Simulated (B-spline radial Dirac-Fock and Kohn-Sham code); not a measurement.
# How the binding energies of Rn²⁰⁺ add up

System: radon as Rn²⁰⁺ in the configuration [Kr] 4d10 4f14 5s2 5p4; nuclear rms radius 5.6915 fm (A = 222).

The run's input, task.json:

```json
{"items": [{
  "Z": 86,
  "q": 20,
  "cfg": [[1, 0, 2], [2, 0, 2], [2, 1, 6], [3, 0, 2], [3, 1, 6], [3, 2, 10], [4, 0, 2], [4, 1, 6], [4, 2, 10], [4, 3, 14], [5, 0, 2], [5, 1, 4]],
  "A": 222,
  "rrms": 5.6915,
  "do": ["binding"]
}]}
```

Command: `python xray_run.py task.json out`

The computed values come from a radial B-spline solver: Dirac-Fock (average of configuration) total-energy differences with a finite nucleus, the Breit interaction including its frequency dependence, and self-energy and vacuum-polarisation corrections. Correlation energy is missing from these numbers. Energies are counted from the vacuum level. Subshells whose hole state is unreliable or did not converge are left out.

All terms are in eV, carry their sign (relaxation lowers the binding energy) and add up to the binding energy; ⟨r⟩ is the mean radius of the orbital in the initial state.

| subshell | −ε (Koopmans) | relaxation | Breit | QED | binding energy | ⟨r⟩ (bohr) |
| --- | --- | --- | --- | --- | --- | --- |
| 1s | 99550.0 | -87.52 | -380.15 | -201.79 | 98880.5 | 0.015 |
| 2s | 18665.2 | -48.45 | -45.63 | -32.00 | 18539.2 | 0.062 |
| 2p1/2 | 17945.9 | -53.68 | -75.33 | -1.54 | 17815.4 | 0.051 |
| 2p3/2 | 15190.5 | -48.92 | -42.30 | -3.86 | 15095.4 | 0.060 |
| 3s | 4996.1 | -23.46 | -8.89 | -7.52 | 4956.2 | 0.162 |
| 3p1/2 | 4671.9 | -24.80 | -15.00 | -0.57 | 4631.5 | 0.153 |
| 3p3/2 | 4040.4 | -22.28 | -7.87 | -1.01 | 4009.3 | 0.170 |
| 3d3/2 | 3520.6 | -25.50 | -6.70 | 0.55 | 3489.0 | 0.147 |
| 3d5/2 | 3389.5 | -24.63 | -4.42 | 0.21 | 3360.6 | 0.153 |
| 4s | 1569.3 | -6.44 | -2.10 | -1.95 | 1558.8 | 0.355 |
| 4p1/2 | 1424.8 | -6.49 | -3.53 | -0.11 | 1414.7 | 0.355 |
| 4d3/2 | 1028.9 | -5.54 | -1.19 | 0.15 | 1022.4 | 0.388 |
| 4d5/2 | 998.3 | -5.18 | -0.66 | 0.07 | 992.5 | 0.398 |
| 4f5/2 | 693.2 | -5.65 | -0.11 | 0.13 | 687.6 | 0.392 |
| 4f7/2 | 685.8 | -5.46 | 0.13 | 0.10 | 680.5 | 0.398 |
| 5s | 630.9 | -0.66 | -0.57 | -0.52 | 629.1 | 0.726 |
| 5p | 545.3 | -0.54 | -0.59 | -0.04 | 544.2 | 0.805 |

For the deepest level, K (1s), the Breit terms make up -0.384 % of the binding energy, QED -0.204 % and orbital relaxation -0.089 %.

Going to the tabulated ground configuration of the next ion removes an electron from O2,3 (5p), computed at 544.2 eV. NIST lists 550 ± 30 eV as the ionisation energy of this species (theoretical), +5.84 eV from the computed value, within the stated uncertainty.
